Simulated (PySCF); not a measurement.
Al(F)(Me)2(NH3) (C2H9AlFN), SMILES N.[CH3][Al]([CH3])[F] (of its parts, which are bonded in the computed structure), neutral, multiplicity 1.

Geometry optimised at PBE0-D3(BJ)/def2-SVP. The structure was generated by enumeration; whether it is a known compound was not checked.

Calculation: TDDFT-PBE0/def2-SVPD in PySCF.

Vertical excitations. 

Problem. List the lowest excited states. (The exact figures need the calculation; the answer reports its results.)

Solution. 
| state | energy (eV) | λ (nm) | f | main pairs |
|---|---|---|---|---|
| S1 | 5.61 | 221 | 0.027 | HOMO→LUMO 99 % |
| S2 | 6.77 | 183 | 0.060 | HOMO−1→LUMO 94 % |
| S3 | 6.93 | 179 | 0.077 | HOMO→LUMO+1 98 % |
| S4 | 7.37 | 168 | 0.005 | HOMO→LUMO+2 78 %, HOMO→LUMO+3 15 % |
| S5 | 7.38 | 168 | 0.001 | HOMO→LUMO+3 79 %, HOMO→LUMO+2 15 % |
| S6 | 7.93 | 156 | 0.031 | HOMO→LUMO+5 92 % |
| S7 | 8.02 | 155 | 0.033 | HOMO→LUMO+4 71 %, HOMO−1→LUMO+1 26 % |
| S8 | 8.27 | 150 | 0.031 | HOMO−1→LUMO+1 70 %, HOMO→LUMO+4 25 % |
| S9 | 8.41 | 147 | 0.001 | HOMO−2→LUMO 59 %, HOMO→LUMO+6 37 % |
| S10 | 8.45 | 147 | 0.001 | HOMO→LUMO+6 49 %, HOMO−2→LUMO 38 % |
| T1 | 5.51 | 225 | 0 | HOMO→LUMO 98 % |
| T2 | 6.62 | 187 | 0 | HOMO−1→LUMO 91 % |
| T3 | 6.71 | 185 | 0 | HOMO→LUMO+1 92 % |
| T4 | 7.22 | 172 | 0 | HOMO→LUMO+2 84 % |
Triplets are in the Tamm–Dancoff approximation, which puts them higher than full response would, so one can lie above its singlet here.
